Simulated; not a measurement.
The numbers below are computed, except where a source is named.
Question: Species: Lr. Configuration: [Rn] 5f14 7s2 7p1 (the NIST ground configuration). Code: a radial shooting solver on a logarithmic mesh with Libxc functionals. Model: Dirac Kohn-Sham, HCTH/407, spin-unpolarised, spherical densities, finite nucleus; open shells fill j = l - 1/2 first; Fermi nuclear charge, rms radius 5.95 fm (estimated from 0.836 A^(1/3) + 0.57 fm). Some entries of the table are withheld. Estimate them.

orbital,occ.,eigenvalue (hartree),r(max) (bohr),<r^2> (bohr^2)
1s1/2,2,-5630.583,0.006500,0.0001872
2s1/2,2,-1100.686,0.04046,0.002701
2p1/2,2,-1067.955,0.02771,0.001800
2p3/2,4,-817.0306,0.03820,0.002952
3s1/2,2,-287.6372,0.1151,(1)
3p1/2,2,-272.1196,0.1056,(2)
3p3/2,4,-212.5973,0.1261,(3)
3d3/2,4,-188.1706,0.09600,0.01592
3d5/2,6,-176.9954,0.1013,0.01748
4s1/2,2,-77.96468,0.2550,0.07979
4p1/2,2,-70.62096,0.2497,0.07826
4p3/2,4,-54.22585,0.2881,0.1034
4d3/2,4,-42.65442,0.2744,0.09982
4d5/2,6,-39.79252,0.2848,0.1073
4f5/2,6,-24.52153,0.2360,0.09538
4f7/2,8,-23.71120,0.2404,0.09878
5s1/2,2,-18.30181,0.5152,0.3211
5p1/2,2,(4),0.5237,0.3393
5p3/2,4,(5),0.5993,0.4491
5d3/2,4,-6.28020,0.6300,0.5340
5d5/2,6,-5.64019,0.6532,0.5784
6s1/2,2,-2.67476,1.073,1.539
6p1/2,2,-1.72136,1.154,(6)
6p3/2,4,-1.03423,1.375,(7)
5f5/2,6,-0.58275,0.7535,1.137
5f7/2,8,-0.48367,0.7699,1.226
7s1/2,2,-0.22465,2.860,12.95
7p1/2,1,-0.09077,3.645,25.02
7p3/2,0,-0.05687,4.635,39.88

Answer: 
(1) 3s1/2 <r^2> (bohr^2): 0.01760
(2) 3p1/2 <r^2> (bohr^2): 0.01556
(3) 3p3/2 <r^2> (bohr^2): 0.02155
(4) 5p1/2 eigenvalue (hartree): -15.19324
(5) 5p3/2 eigenvalue (hartree): -10.82791
(6) 6p1/2 <r^2> (bohr^2): 1.892
(7) 6p3/2 <r^2> (bohr^2): 2.812

The run behind this took 0.24 s on one thread (processor not recorded).
